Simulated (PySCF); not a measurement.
# A survey of $^{33}$S NMR shifts

[PySCF 2.14: geometry: GFN2-xTB; shielding tensors at PBE0/pcSseg-1 (GIAO); rapidly exchanging positions averaged; no solvent; one conformer; relativity neglected]

Shieldings were converted by a linear fit to measured shifts: $^{33}$S (scatter 33.3 ppm rms vs sulfate, solution or neat liquid). A few per cent of atoms miss by over 2 rms, more outside the fitted compound classes.

Question: Give the $^{33}$S shifts of `C=CC[C@@H](F)S(=O)(=O)Cl`, `CS[SiH2][SiH2]C#N`, `CCC[P@@H](=S)c1ccsc1`, `CS[Si@H](S)C(C)(F)F`.

Answer: 
| compound | environment | δ (ppm) |
| --- | --- | --- |
| C=CC[C@@H](F)S(=O)(=O)Cl | sulfonyl sulfur | 6 |
| CS[SiH2][SiH2]C#N | sulfur bonded to C, Si | -527 |
| [CH3:1][CH2:2][CH2:3][P@@H:4](=[S:5])[c:6]1[cH:7][cH:8][s:9][cH:10]1 | S9: aromatic ring sulfur | -82 |
| [CH3:1][CH2:2][CH2:3][P@@H:4](=[S:5])[c:6]1[cH:7][cH:8][s:9][cH:10]1 | S5: sulfur bonded to P | -600 |
| [CH3:1][S:2][Si@H:3]([SH:4])[C:5]([CH3:6])([F:7])[F:8] | S2: sulfur bonded to C, Si | -469 |
| [CH3:1][S:2][Si@H:3]([SH:4])[C:5]([CH3:6])([F:7])[F:8] | S4: sulfur bonded to Si, H | -552 |

Question: Order these by $^{33}$S shift, lowest first.
A. C#C[Si@@H](S)N[SiH3]
B. [SiH3]Sc1ccon1
C. c1ccc(-c2cscp2)cc1

Answer: A (-498 ppm, sulfur bonded to Si, H), B (-451 ppm, sulfur bonded to C, Si), C (2 ppm, aromatic ring sulfur).

Run times: 7 timed runs behind this (PBE0/pcSseg-1 NMR shielding; inputs of 12 to 21 atoms) took 37 s to 3.2 min of wall time each (median 73 s), on one thread of various AMD EPYC, Arm Neoverse and Intel Xeon processors (where recorded). Some hosts were shared with other jobs, which can slow a run.
